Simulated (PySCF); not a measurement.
C4H6F2, SMILES F[C@H]1C[C@@H](F)C1. Atoms are numbered in the order given.

```xyz
12

F      0.0000    -2.1430    -0.4527
C      0.0000    -1.0563     0.3728
C     -1.0766     0.0000     0.1119
C      0.0000     1.0563     0.3728
F      0.0000     2.1430    -0.4527
C      1.0766     0.0000     0.1119
H      0.0000    -1.4198     1.4139
H     -1.9967     0.0000     0.7120
H     -1.3267     0.0000    -0.9597
H      0.0000     1.4198     1.4139
H      1.3267     0.0000    -0.9597
H      1.9967     0.0000     0.7120
```
Charge 0, spin multiplicity 1.

Coordinates come from a PBE0-D3(BJ)/def2-SVP optimisation. The structure was generated by enumeration; whether it is a known compound was not checked.

The numbers are results of PBE/def2-TZVP run with PySCF, not measurements.

ESP charges are fitted to the potential on shells at 1.4 to 2.0 van der Waals radii. Atomic charges (e):

```tsv
atom	ESP fit	IAO	Löwdin	meta-Löwdin	Mulliken
F1	-0.26	-0.31	0.14	-0.29	-0.19
C2	0.36	0.18	-0.35	0.19	0.05
C3	-0.46	-0.32	-0.21	-0.26	-0.12
C4	0.36	0.18	-0.35	0.19	0.05
F5	-0.26	-0.31	0.14	-0.29	-0.19
C6	-0.46	-0.32	-0.21	-0.26	-0.12
H7	0.04	0.13	0.13	0.11	0.06
H8	0.13	0.15	0.13	0.12	0.11
H9	0.19	0.17	0.15	0.13	0.10
H10	0.04	0.13	0.13	0.11	0.06
H11	0.19	0.17	0.15	0.13	0.10
H12	0.13	0.15	0.13	0.12	0.11
```

Question: Give the Mayer and Wiberg (Löwdin basis) orders of the bonds. (An estimate is asked for; the answer gives what the named calculation found.)

Answer: 
```csv
bond,Mayer,Wiberg
F1–C2,1.10,1.70
C2–C3,0.99,1.16
C3–C4,0.99,1.16
C4–F5,1.10,1.70
C2–C6,0.99,1.16
C4–C6,0.99,1.16
C2–H7,0.98,0.84
C3–H8,0.94,0.87
C3–H9,0.90,0.83
C4–H10,0.98,0.84
C6–H11,0.90,0.83
C6–H12,0.94,0.87
```
